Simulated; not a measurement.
Consider the substitution at a C–I bond: `O/C([SiH3])=C\I` + H₂S → `O/C([SiH3])=C/S` + HI.

Gas-phase electronic energies from the program, PBE0-D4/def2-TZVP geometries. CCSD(T)/CBS adds triple-zeta CCSD(T) − MP2 to the extrapolated MP2 energy (def2 sets, frozen cores). This one scheme is used for every species. Double bonds are as drawn, so ΔE can hold a change between cis and trans. DFT in def2-TZVPP. B3LYP here is the variant with VWN-RPA as its local correlation; programs differ in this. Elements past krypton have def2 core potentials. For I outer-core shells are correlated without core-valence functions, which leaves a few kJ/mol of doubt a bond. One conformer a species, not always the lowest.

Question: Is it downhill or uphill in electronic energy at CCSD(T)/CBS, and by how much? (An estimate is asked.)

Answer: The calculation gave: Uphill: ΔE = +6.0 kcal/mol.

Question: What do these levels give: BLYP-D4, CAM-B3LYP-D4, ωB97M-V, revPBE, r2SCAN, B3LYP, r2SCAN0, CAM-B3LYP, MP2/def2-SVP, HF/def2-QZVPP, MP2/def2-QZVPP, MP2/CBS(def2)? (An estimate is asked.)

Answer: The calculation gave: BLYP-D4 5.0, CAM-B3LYP-D4 3.6, ωB97M-V 3.5, revPBE 4.7, r2SCAN 4.5, B3LYP 4.5, r2SCAN0 3.9, CAM-B3LYP 3.6, MP2/def2-SVP 2.9, HF/def2-QZVPP 3.2, MP2/def2-QZVPP 7.0, MP2/CBS(def2) 7.2 kcal/mol.

Question: What do rigid-rotor, harmonic-oscillator terms from PBE0-D4/def2-TZVP frequencies (298.15 K, 1 bar) make of the CCSD(T)/CBS value? (An estimate is asked.)

Answer: Computed: ΔZPE = -0.2 kcal/mol, ΔH = +5.7 kcal/mol, ΔS = -11 J/(mol·K), ΔG = +6.5 kcal/mol.

Largest T1 diagnostic among the species: 0.013.

At CCSD(T), def2-SVP lies −4.0 kcal/mol from the extrapolated value and def2-TZVPP −0.7 kcal/mol. Leaving LDA and LC-ωPBE aside and taking each functional with its dispersion term where it has one, the values, not all of them listed here, spread over 1.8 kcal/mol, from ωB97X-V to B2PLYP. LDA lies −1.0 kcal/mol from PBE without D4. From BLYP to BHLYP (50 % exact exchange), in def2-TZVPP and without D4, ΔE moves by −1.4 kcal/mol.

Wall-clock times of runs on species here (2 to 11 atoms): BLYP-D4/def2-TZVPP single point (4 runs), 0.2 to 2.7 s each on 2 to 4 threads; CCSD(T)/def2-SVP single point (4 runs), 0.15 to 11 s each on 2 to 4 threads; LC-wPBE/def2-TZVPP single point (2 runs), 2.9 to 3.5 s each on 4 threads; CCSD(T)/def2-QZVPP single point (2 runs), 2.6 to 8 s each on 2 threads; PBE0-D4/def2-TZVP relaxation (4 runs), 0.6 to 34 s each on 2 to 4 threads; PBE0-D4/def2-TZVP vibrational analysis (4 runs), 2.9 s to 3.4 min each on 2 to 4 threads. The processor was Arm Neoverse V1 (where recorded). Some hosts were shared with other jobs. The program was a development build.
